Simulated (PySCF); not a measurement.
# Computed structure and properties of Pr(NC)3

System: Pr(NC)3 (singlet in the valence; each metal's 4f electrons, 2 of them, lie in its core potential, out of spins and levels); start: template (D3h). Method: PySCF 2.14.0, RKS PBE0, Pr lcecp-1-SVP with ECP48, N def2-SVP, C def2-SVP; non-relativistic Hamiltonian with scalar-relativistic core potentials where named; density fitting; no spin-orbit coupling.

Input of the relaxation:

```python
mol = gto.M(atom='''
Pr    -0.00000     0.00000    -0.00000
N      2.41336     0.00003    -0.00000
C      3.59336     0.00005    -0.00000
N     -1.20671     2.09002    -0.00000
C     -1.79672     3.11191    -0.00000
N     -1.20665    -2.09005     0.00000
C     -1.79664    -3.11196     0.00000''',
    basis={'Pr': 'lcecp-1-SVP', 'N': 'def2-SVP', 'C': 'def2-SVP'},
    ecp={'Pr': 'lcecp-1-SVP'},
    charge=0, spin=0)
mf = dft.RKS(mol, xc='PBE0')
mf.grids.atom_grid = (50, 194)  # f atoms: unpruned, at least (60, 302)
mf = mf.density_fit()  # fitting sets: Pr AutoAux, N def2-universal-JKFIT, C def2-universal-JKFIT
mf.conv_tol = 1e-08; mf.max_cycle = 55
mf.kernel(dm0)  # dm0: converged density of the start geometry
# quasi-Newton relaxation in Cartesian coordinates to a largest gradient under 0.00045 Eh/bohr, steps kept in the point group
```

Run from Python with OMP_NUM_THREADS=2; the lines above give its settings. Where DIIS fails, smearing, a level shift and second-order steps follow.
It took 25 s on 2 threads of Arm Neoverse V1 (shared host), from the converged density of the start.

Course of the relaxation:

```json
{"step": "0", "energy above end (eV)": "0.2695", "largest force component within the symmetry (eV/Å)": "2.085"}
{"step": "1", "energy above end (eV)": "0.0929", "largest force component within the symmetry (eV/Å)": "1.114"}
{"step": "2", "energy above end (eV)": "0.0019", "largest force component within the symmetry (eV/Å)": "0.080"}
{"step": "3", "energy above end (eV)": "0.0000", "largest force component within the symmetry (eV/Å)": "0.015"}
{"step": "4", "energy above end (eV)": "0.0000", "largest force component within the symmetry (eV/Å)": "0.001"}
```

Relaxed geometry (D3h):

```xyz
7

Pr    0.0000    0.0000    0.0000
N     2.2960    0.0000    0.0000
C     3.4831    0.0001    0.0000
N    -1.1480    1.9884    0.0000
C    -1.7416    3.0164    0.0000
N    -1.1480   -1.9884    0.0000
C    -1.7415   -3.0165    0.0000
```

```json
{"contact": "Pr1–N2 (NC)", "Å": "2.296"}
{"contact": "Pr1–N4 (NC)", "Å": "2.296"}
{"contact": "Pr1–N6 (NC)", "Å": "2.296"}
```

On the finer grid (75, 302):

| Property | Result |
| --- | --- |
| HOMO | -8.62 eV |
| LUMO | -3.43 eV |
| Dipole about the centre of mass | 0.00 D |
| Set of Mulliken populations of Pr1 outside the core potential | s 2.16, p 6.21, d 1.10, f 0.07 |
| D3(BJ) dispersion energy (not in the energies) | -0.174 eV |

```csv
atom,Mulliken (e),Löwdin (e),spin (e)
Pr1,1.46,1.00,0.00
N2,-0.38,-0.27,0.00
C3,-0.11,-0.06,0.00
N4,-0.38,-0.27,0.00
C5,-0.11,-0.06,0.00
N6,-0.38,-0.27,0.00
C7,-0.11,-0.06,0.00
```

The 4f levels lie in the core potential and are missing. Their spin isn't counted.

On the grid (50, 194), as all that follows. Harmonic modes: 1 unstable but soft, so probably a saddle point, though modes this soft are near the noise (counted below −25 cm⁻¹); lowest -26 cm⁻¹ (negative: unstable), highest 2149 cm⁻¹, zero-point energy 0.525 eV.

Taking off one NC (charge -1, singlet; the rest: singlet) in vacuum, both parts rigid, costs 8.60 eV; the small basis without counterpoise inflates it. Most of it is the attraction of opposite charges; other ways to part are cheaper, and one spin state was tried for the rest.

Rigid scan of NC along the line from its metal:

(distance to N2 (Å), energy (eV)): (2.00, 0.857), (2.10, 0.333), (2.20, 0.073), (2.30, 0.000), (2.40, 0.057), (2.50, 0.201), (2.70, 0.637), (3.00, 1.420), (3.40, 2.401), (3.90, 3.366)

One start shape was tried, so this needn't be the lowest isomer.

An lcecp potential fixes the number of 4f electrons, so in runs with it no electron can move into or out of that shell.
